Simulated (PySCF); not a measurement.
**Two-photon absorption: ethyldichloroborane, C2H5BCl2**

Molfile (atoms numbered from 1):
```
C2H5BCl2
     RDKit          3D

 10  9  0  0  0  0  0  0  0  0999 V2000
   -1.1721    0.4724    0.0110 C   0  0  0  0  0  0  0  0  0  0  0  0
    0.0279   -0.3503    0.4547 C   0  0  0  0  0  0  0  0  0  0  0  0
    1.3239   -0.2563   -0.4018 B   0  0  0  0  0  0  0  0  0  0  0  0
    1.4753    0.8325   -1.7622 Cl  0  0  0  0  0  0  0  0  0  0  0  0
    2.7082   -1.2564   -0.0039 Cl  0  0  0  0  0  0  0  0  0  0  0  0
   -0.9332    1.5371   -0.0229 H   0  0  0  0  0  0  0  0  0  0  0  0
   -1.5023    0.1842   -0.9890 H   0  0  0  0  0  0  0  0  0  0  0  0
   -2.0147    0.3394    0.6924 H   0  0  0  0  0  0  0  0  0  0  0  0
    0.3245   -0.0823    1.4790 H   0  0  0  0  0  0  0  0  0  0  0  0
   -0.2301   -1.4144    0.5318 H   0  0  0  0  0  0  0  0  0  0  0  0
  1  2  1  0
  2  3  1  0
  3  4  1  0
  3  5  1  0
  1  6  1  0
  1  7  1  0
  1  8  1  0
  2  9  1  0
  2 10  1  0
M  END
```

The calculation used PySCF, TDDFT CAM-B3LYP/def2-TZVPD excited states, vertical, gas phase. Geometry: PBE0-D3(BJ)/def2-TZVP.

Task: How strongly do the lowest singlets absorb one photon, and two photons of half the energy?

Result: δ for parallel linear polarisation; σ at the peak of a Lorentzian of half width 0.1 eV, single beam; Ω is circular over linear.
| state | E (eV) | f | photon λ (nm) | δ (au) | σ (GM) | Ω | main |
| --- | --- | --- | --- | --- | --- | --- | --- |
| S1 | 6.15 | 0.000 | 403 | 0.34 | 0.01 | 1.46 | HOMO→LUMO 0.72, HOMO−1→LUMO 0.25 |
| S2 | 6.21 | 0.000 | 399 | <0.1 | 0.00 | – | HOMO−1→LUMO 0.73, HOMO→LUMO 0.25 |
| S3 | 7.21 | 0.120 | 344 | 20.1 | 0.38 | 1.50 | HOMO−2→LUMO 0.94 |
| S4 | 7.87 | 0.063 | 315 | 16 | 0.36 | 1.50 | HOMO−3→LUMO 0.79 |
| S5 | 7.92 | 0.011 | 313 | 3.4 | 0.08 | 1.49 | HOMO−4→LUMO 0.84 |
| S6 | 8.02 | 0.097 | 309 | 27.8 | 0.66 | 1.49 | HOMO→LUMO+1 0.82 |

Among these, the strongest one-photon state is S3, the strongest two-photon state S6, with a dipole change of 1.4 D (relaxed, norm of the difference vector).

The PySCF run behind this (10 atoms in its input) took 67 s (wall time) on one thread of Arm Neoverse N1. The host was shared, so the time is rough.
